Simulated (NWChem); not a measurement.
|  | SMILES | formula | geometry optimised at |
|---|---|---|---|
| A | ClBr | BrCl | PBE0/def2-SVP |
| B | [Li][CH3] | CH3Li | PBE0-D3(BJ)/def2-TZVP |
| C | C=C=C(N)[SiH3] | C3H7NSi | PBE0/def2-SVP |
| D | [CH3][Ga]([Cl])[Cl] | CH3Cl2Ga | B3LYP/6-31G* (spherical d) |

Problem. Rank by dipole moment, lowest first, as NWChem gives it at M06-L/def2-SVP. Flexible species stand in one conformer each, which need not be the lowest.

Solution. A (0.80 D), C (1.40 D), D (3.04 D), B (5.79 D)
